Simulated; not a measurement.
Species: Ac I. Configuration: [Rn] 5f2 7s1 (not the ground configuration). Calculated with a radial shooting solver on a logarithmic mesh with Libxc functionals: scalar-relativistic Kohn-Sham, r2SCAN, spin-polarised, spherical densities, finite nucleus; open shells are filled with parallel spins first (spin-orbit coupling, left out, can overturn this in heavy ions); meta-GGA in the generalised Kohn-Sham scheme; Fermi nuclear charge, rms radius 5.6697 fm. Some entries of the table are withheld. Estimate them.

orbital  occ.  eigenvalue (eV)  r(max) (bohr)  <r> (bohr)
1s up       1        -107112.8       0.008616     0.01433
1s down     1        -107112.8       0.008616     0.01433
2s down     1        -19808.63        0.05078     0.06020
2s up       1        -19808.63        0.05078     0.06020
2p down     3        -16639.92        0.04302     0.05562
2p up       3        -16639.92        0.04302     0.05562
3s up       1        -4952.780         0.1434      0.1552
3s down     1        -4952.712         0.1434      0.1552
3p up       3        -4061.923         0.1454      0.1587
3p down     3        -4061.854         0.1454      0.1587
3d up       5        -3245.592         0.1188      0.1443
3d down     5        -3245.540         0.1188      0.1443
4s up       1        -1237.960         0.3203      0.3376
4s down     1        -1237.917         0.3203      0.3377
4p up       3        -945.4532         0.3406      0.3621
4p down     3        -945.4189         0.3406      0.3621
4d up       5        -635.3840         0.3444      0.3772
4d down     5        -635.3453         0.3444      0.3772
4f up       7        -302.3630         0.3027      0.3789
4f down     7        -302.2969         0.3028      0.3789
5s up       1        -265.4863         0.6752      0.7166
5s down     1        -265.2807         0.6750      0.7162
5p up       3        -177.5021         0.7488      0.8064
5p down     3        -177.1865         0.7485      0.8057
5d up       5         -80.7950         0.8570      0.9646
5d down     5         -80.3044         0.8563      0.9631
6s up       1         -41.7133          1.476       1.624
6s down     1         -41.1053          1.478       1.629
6p up       3              (1)          1.770         (2)
6p down     3              (3)          1.769         (4)
7s up       1          -5.4994          3.802       4.308
5f up       2          -0.2750          1.311       6.659

Answer. 
(1) 6p up eigenvalue (eV): -21.4488
(2) 6p up <r> (bohr): 2.012
(3) 6p down eigenvalue (eV): -20.8437
(4) 6p down <r> (bohr): 1.999

Run time: the run behind this took 0.89 s of wall time on one thread (processor not recorded).
